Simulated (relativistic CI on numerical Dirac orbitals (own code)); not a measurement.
**Line list: Electric-dipole lines, Md40+**

Method of calculation: Dirac-Coulomb-Breit CI, KLI orbitals optimised for each configuration, a model potential for QED, unscaled Slater integrals (own radial code, finite nucleus).

Configuration list (outside the closed core [Kr]): 4d¹⁰4f¹⁴5s, 4d¹⁰4f¹⁴5p, 4d¹⁰4f¹⁴5d, 4d¹⁰4f¹³5s², 4d¹⁰4f¹⁴5f, 4d¹⁰4f¹²5s5p², 4d¹⁰4f¹⁴5g, 4d¹⁰4f¹³5s5p, 4d¹⁰4f¹³5p², 4d¹⁰4f¹²5s²5p, 4d¹⁰4f¹²5s5d², 4d¹⁰4f¹³5p5d, 4d¹⁰4f¹³5s5d, 4d¹⁰4f¹⁴6s, 4d¹⁰4f¹²5s²5d, 4d⁹4f¹⁴5s². Levels of other configurations are missing.

| λ vac (nm) | Lower | Upper | A (s⁻¹) | gf | Branching (%) |
| --- | --- | --- | --- | --- | --- |
| 2.8484 | 4d¹⁰4f¹³5s² ²F°7/2 [4] | 4d⁹4f¹⁴5s² ²D5/2 [116] | 4.87e+12 | 3.55e+00 | 95.8 |
| 4.3831 | 4d¹⁰4f¹³5s5p ⁴D7/2 [6] | 4d¹⁰4f¹³5s5d ⁴F°7/2 [58] | 1.43e+12 | 3.30e+00 | 65.3 |
| 4.4054 | 4d¹⁰4f¹³5s5p ⁴D7/2 [6] | 4d¹⁰4f¹³5s5d ²H°9/2 [57] | 1.13e+12 | 3.28e+00 | 52.4 |
| 4.4304 | 4d¹⁰4f¹³5s5p ²G7/2 [7] | 4d¹⁰4f¹³5s5d ⁴G°9/2 [62] | 1.15e+12 | 3.39e+00 | 48.2 |
| 4.4363 | 4d¹⁰4f¹³5p² ²F°7/2 [16] | 4d¹⁰4f¹³5p5d ²F7/2 [137] | 2.89e+12 | 6.83e+00 | 95.0 |
| 4.4668 | 4d¹⁰4f¹³5s5p ²G7/2 [12] | 4d¹⁰4f¹³5s5d ²H°9/2 [79] | 2.30e+12 | 6.89e+00 | 97.7 |
| 4.4693 | 4d¹⁰4f¹³5p² ²F°7/2 [16] | 4d¹⁰4f¹³5p5d ²G9/2 [131] | 2.76e+12 | 8.25e+00 | 95.0 |
| 4.4707 | 4d¹⁰4f¹³5s5p ²G9/2 [8] | 4d¹⁰4f¹³5s5d ⁴H°11/2 [60] | 2.36e+12 | 8.47e+00 | 98.3 |
| 4.5359 | 4d¹⁰4f¹⁴5p ²P°1/2 [2] | 4d¹⁰4f¹⁴5d ²D3/2 [10] | 1.94e+12 | 2.40e+00 | 97.2 |
| 5.3037 | 4d¹⁰4f¹³5s² ²F°7/2 [4] | 4d¹⁰4f¹³5s5p ²F7/2 [25] | 1.63e+12 | 5.48e+00 | 99.9 |
| 5.3065 | 4d¹⁰4f¹³5s² ²F°5/2 [5] | 4d¹⁰4f¹³5s5p ²F5/2 [33] | 1.63e+12 | 4.13e+00 | 99.7 |
| 5.3151 | 4d¹⁰4f¹³5s5p ⁴D7/2 [6] | 4d¹⁰4f¹³5p² ⁴F°9/2 [36] | 8.19e+11 | 3.47e+00 | 68.4 |
| 5.3507 | 4d¹⁰4f¹³5s² ²F°5/2 [5] | 4d¹⁰4f¹³5s5p ²G7/2 [32] | 1.57e+12 | 5.40e+00 | 99.9 |
| 5.3588 | 4d¹⁰4f¹³5s² ²F°7/2 [4] | 4d¹⁰4f¹³5s5p ²G9/2 [24] | 1.57e+12 | 6.76e+00 | 100.0 |
| 5.3744 | 4d¹⁰4f¹³5s² ²F°7/2 [4] | 4d¹⁰4f¹³5s5p ²D5/2 [23] | 1.43e+12 | 3.71e+00 | 99.9 |
| 5.4254 | 4d¹⁰4f¹³5s5p ²G9/2 [8] | 4d¹⁰4f¹³5p² ²H°11/2 [38] | 7.19e+11 | 3.81e+00 | 92.7 |
| 5.4657 | 4d¹⁰4f¹⁴5s ²S1/2 [1] | 4d¹⁰4f¹⁴5p ²P°3/2 [3] | 1.10e+12 | 1.97e+00 | 100.0 |
| 5.5295 | 4d¹⁰4f¹³5s5p ²G9/2 [24] | 4d¹⁰4f¹³5p² ⁴G°11/2 [132] | 1.39e+12 | 7.67e+00 | 57.0 |
| 7.4743 | 4d¹⁰4f¹³5s5p ⁴G11/2 [18] | 4d¹⁰4f¹³5s5d ⁴H°13/2 [80] | 6.12e+11 | 7.17e+00 | 100.0 |
| 7.7335 | 4d¹⁰4f¹⁴5p ²P°3/2 [3] | 4d¹⁰4f¹⁴5d ²D5/2 [15] | 5.75e+11 | 3.09e+00 | 99.9 |

Terms are leading LS components. Brackets give the number of a level in order of energy, since labels repeat. The list gives strong lines, with weight on those to low levels, without lines whose two gauges differ by over a factor of 2.5, among the lowest 200 of 1620 levels, so that lines to higher ones, which can be the strongest, are missing. Levels whose partners in the same complex of configurations lie outside the list can be far off, and so can their lines. Rates are taken at the computed energies, electric ones in the length gauge.

At this charge energies of transitions that change n are usually good to better than 1 %, and those within a shell (Δn = 0) to a few per cent.

LS names give the leading component of a level, which can be under half, so a name can repeat, a term be missing and a line seem to break the LS rules.

The calculation behind this took 1.2 s of wall time on one thread (processor not recorded).
